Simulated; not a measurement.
The numbers below are computed, except where a source is named.
Ionisation ladder of mercury, from Hg I to Hg XXII. Each ion is in the ground configuration listed by NIST, and IE = E(next ion) - E(this ion). Code: a radial shooting solver on a logarithmic mesh with Libxc functionals. Model: non-relativistic Kohn-Sham, LDA (Slater exchange, Perdew-Wang correlation), spin-unpolarised, spherical densities, point nucleus; relativity is left out, which matters for an element this heavy.

species	configuration	E (hartree)	IE, Delta-SCF (eV)	-e(HOMO) (eV)	HOMO	<r> HOMO (bohr)	IE, NIST (eV)	kind	error (eV)
Hg I	[Hg]	-18404.2404	9.013	5.582	6s	3.08	10.438	exp.	-1.424
Hg II	[Xe] 4f14 5d10 6s1	-18403.9092	16.377	12.588	6s	2.82	18.757	exp.	-2.380
Hg III	[Xe] 4f14 5d10	-18403.3074	36.737	29.867	5d	1.42	34.49	exp.	+2.247
Hg IV	[Xe] 4f14 5d9	-18401.9573	51.185	43.792	5d	1.37	48.6	exp.	+2.635
Hg V	[Xe] 4f14 5d8	-18400.0763	66.579	58.736	5d	1.32	61.2	exp.	+5.379
Hg VI	[Xe] 4f14 5d7	-18397.6296	82.801	74.560	5d	1.29	76.6	exp.	+6.201
Hg VII	[Xe] 4f14 5d6	-18394.5867	99.764	91.165	5d	1.25	93	exp.	+6.764
Hg VIII	[Xe] 4f14 5d5	-18390.9204	117.40	108.48	5d	1.22	114	theory	+3.5
Hg IX	[Xe] 4f14 5d4	-18386.6059	135.67	126.44	5d	1.19	134	theory	+1.7
Hg X	[Xe] 4f14 5d3	-18381.6203	154.51	144.99	5d	1.17	153	theory	+1.5
Hg XI	[Xe] 4f14 5d2	-18375.9422	173.89	164.11	5d	1.14	173	theory	+0.9
Hg XII	[Xe] 4f14 5d1	-18369.5519	193.78	183.75	5d	1.12	193	semi-emp.	+1.1
Hg XIII	[Xe] 4f14	-18362.4308	275.05	263.68	5p	0.984	277	semi-emp.	-1.9
Hg XIV	[Kr] 4d10 4f14 5s2 5p5	-18352.3229	298.04	286.48	5p	0.972	307	theory	-9.0
Hg XV	[Kr] 4d10 4f14 5s2 5p4	-18341.3702	321.38	309.65	5p	0.960	332	theory	-10.6
Hg XVI	[Kr] 4d10 4f14 5s2 5p3	-18329.5598	345.04	333.16	5p	0.949	357	theory	-12.0
Hg XVII	[Kr] 4d10 4f14 5s2 5p2	-18316.8800	368.98	356.96	5p	0.938	402	theory	-33.0
Hg XVIII	[Kr] 4d10 4f14 5s2 5p1	-18303.3203	393.15	381.03	5p	0.928	429	theory	-35.8
Hg XIX	[Kr] 4d10 4f14 5s2	-18288.8722	521.65	442.94	5s	0.885	477	theory	+44.6
Hg XX	[Kr] 4d10 4f13 5s2	-18269.7020	486.42	473.56	5s	0.871	530	theory	-43.6
Hg XXI	[Kr] 4d10 4f13 5s1	-18251.8263	512.07	499.28	5s	0.862	560	theory	-47.9
Hg XXII	[Kr] 4d10 4f13	-18233.0081	630.02	606.65	4f	0.441	590	theory	+40.0

Reference values: NIST Atomic Spectra Database (exp. = measured, semi-emp. = semi-empirical, theory = theoretical value adopted there). Errors are taken from the NIST values before rounding. The ionisation energy per charge of the ion left behind rises most, in proportion, at Hg III ([Xe] 4f14 5d10), from 8.188 to 12.246 eV. Against the entries that are not theoretical the mean signed error is +1.1 % and the largest -13.6 %. Relativity is left out here, which matters for elements this heavy. Spin polarisation and multiplet splitting are left out, so open shells lie too high by an amount that depends on their filling. Where the value falls from one ion to the next, the NIST configurations are not the lowest of this model.

Beside tabulated values, note that spin-unpolarised runs miss the spin-polarisation part of the exchange energy of open shells.

Timing: 23 timed runs behind this took 0.08 to 0.13 s of wall time each (median 0.1 s), on one thread (processor not recorded).
